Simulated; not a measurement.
Correlation energies from several functionals, in hartree. Species: Ag19+ [Ar] 3d10; Gd3+ [Xe] 4f7; Mc [Rn] 5f14 6d10 7s2 7p3. Method: non-relativistic Kohn-Sham, exchange-only LDA, spin-polarised, spherical densities, point nucleus; computed with a radial shooting solver on a logarithmic mesh with Libxc functionals. Every spin shell is full or empty, so the densities are truly spherical. Functionals are evaluated on that one density, not self-consistently.

[
 {"functional": "PW92", "Ag19+": "-3.1398", "Gd3+": "-6.1702", "Mc": "-12.514"},
 {"functional": "VWN5", "Ag19+": "-3.1530", "Gd3+": "-6.1967", "Mc": "-12.562"},
 {"functional": "PZ", "Ag19+": "-3.1438", "Gd3+": "-6.1629", "Mc": "-12.531"},
 {"functional": "PBEsol", "Ag19+": "-1.7939", "Gd3+": "-3.9601", "Mc": "-8.4569"},
 {"functional": "PW91", "Ag19+": "-1.7368", "Gd3+": "-3.7928", "Mc": "-8.1322"},
 {"functional": "AM05", "Ag19+": "-2.9154", "Gd3+": "-5.7831", "Mc": "-11.881"},
 {"functional": "revTPSS", "Ag19+": "-1.5843", "Gd3+": "-3.5518", "Mc": "-7.6583"},
 {"functional": "r2SCAN", "Ag19+": "-1.5550", "Gd3+": "-3.5617", "Mc": "-7.6707"},
 {"functional": "B95", "Ag19+": "-2.0511", "Gd3+": "-4.3595", "Mc": "-9.5371"}
]

Cost: 3 timed runs behind this needed 0.14 to 0.39 s of wall time each, on one thread (processor not recorded).
